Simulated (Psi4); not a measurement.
CrF2O2 (SMILES [O]=[Cr](=[O])([F])[F]), singlet, at a GFN2-xTB geometry (such geometries of metal compounds can be far from the true shape). Base run: HF/STO-3G (Psi4 1.11).

The Psi4 input:
```
memory 2 GB

molecule mol {
0 1
  Cr    0.052098   -0.009182    0.017120
  O     1.235119   -0.334455   -0.927286
  O     0.502059    0.028293    1.498124
  F    -0.567081    1.486993   -0.393793
  F    -1.116006   -1.190364   -0.159271
}

set basis sto-3g
set reference rhf

energy('scf')
print_variables()
```

Variants of this job, named by their change:

| change | ΔE vs base (eV) | <S^2> | SCF cycles | dipole (D) | outcome |
|---|---|---|---|---|---|
| base | 0.00 | 0.000 | 14 | 0.85 | converged |
| charge = 0; multiplicity = 5 | 3.01 | 6.239 | 20 | 1.72 | converged |
| charge = 1; multiplicity = 2 | - | - | - | - | not converged |
| charge = 0; multiplicity = 3 | -0.75 | 2.364 | 16 | 0.64 | converged |
| charge = 1; multiplicity = 4 | - | - | - | - | not converged |
| charge = 1; multiplicity = 2; reference = restricted open-shell | 8.33 | - | 15 | - | converged |
| reference = unrestricted | 0.00 | 0.000 | 14 | 0.85 | converged |
| charge = 2; multiplicity = 1 | 27.37 | 0.000 | 16 | - | converged |
| charge = -1; multiplicity = 2 | - | - | - | - | not converged |

Open shells are given as the SCF converged; they aren't shown to be the lowest states, and a large step between rows can be another state.

All states are at the same geometry, so the differences are vertical. Another spin state of an ion may lie lower. Anions depend strongly on diffuse functions, and one that lies above the neutral species isn't bound at this level. A row whose <S^2> is well above S(S+1) is a mixture of spin states.
